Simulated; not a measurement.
Born–Oppenheimer molecular dynamics of C$_{2}$H$_{3}$Sn (6 atoms, charge 0, multiplicity 2). It goes on from the last frame of an earlier run, with new velocities.

These are results of UKS BLYP-D4/def2-mTZVP, not measurements.

```
ensemble                      : NVE (velocity Verlet)
time step                     : 3 fs
steps asked                   : 40
starting velocities drawn for : 300 K
seed                          : 884577
```

First frame:

```xyz
6
Properties=species:S:1:pos:R:3
C -0.456 -1.863 -0.173
C 0.081 -0.759 -0.081
Sn 0.757 1.247 0.322
H -1.155 -2.658 -0.209
H 0.652 1.845 -1.362
H -0.454 2.097 1.378
```

**Question.** What does the run give?

**Answer.** All steps were run.

| Item | Value |
| --- | --- |
| steps done | 40 |
| time covered | 120 fs |
| mean temperature over the second half | 54419 K |
| spread of the potential energy over the second half | 104.1 meV per atom |
| mean potential energy of the second half above the start | 1015.0 meV per atom |

The conserved energy changed by up to 5800 meV per atom, so the integration failed: the time step of 3 fs is too long for the fastest motions that this run met, and the later frames carry no physical meaning.

**Question.** What happens to the structure?

**Answer.** Parted: C1–H4 1.06 → 71.05 Å. Joined: C1–Sn3 3.37 → 2.49 Å. It ends as C2H2Sn + H. Pairs count as bonded within 1.25 times the sum of covalent radii (0.12 Å more for H–H). Another seed would give other details.

**Question.** How do temperature and energy run in time?

**Answer.** 
| time (fs) | T (K) | potential energy less start (eV) | conserved less start (meV/atom) |
| --- | --- | --- | --- |
| 0.0 | 300 | 0.000 | 0.00 |
| 6.0 | 237 | 0.119 | 14.51 |
| 12.0 | 376 | 0.031 | 11.72 |
| 18.0 | 311 | 0.805 | 135.21 |
| 24.0 | 10419 | 3.389 | 1436.87 |
| 30.0 | 55720 | 5.288 | 5657.00 |
| 36.0 | 53397 | 6.873 | 5721.11 |
| 42.0 | 56134 | 5.092 | 5660.01 |
| 48.0 | 57038 | 4.861 | 5699.43 |
| 54.0 | 53319 | 6.962 | 5729.24 |
| 60.0 | 54479 | 6.330 | 5723.76 |
| 66.0 | 53227 | 7.126 | 5748.56 |
| 72.0 | 54648 | 5.946 | 5674.24 |
| 78.0 | 53097 | 6.824 | 5687.02 |
| 84.0 | 55908 | 5.117 | 5644.64 |
| 90.0 | 55822 | 5.037 | 5623.95 |
| 96.0 | 53235 | 6.667 | 5672.75 |
| 102.0 | 54230 | 6.108 | 5665.38 |
| 108.0 | 53709 | 6.780 | 5732.37 |
| 114.0 | 55434 | 5.533 | 5673.24 |
| 120.0 | 53925 | 6.348 | 5679.04 |

Time of the run: 2.7 min on 2 threads of Arm Neoverse N1 (shared host), peak memory 0.18 GiB.
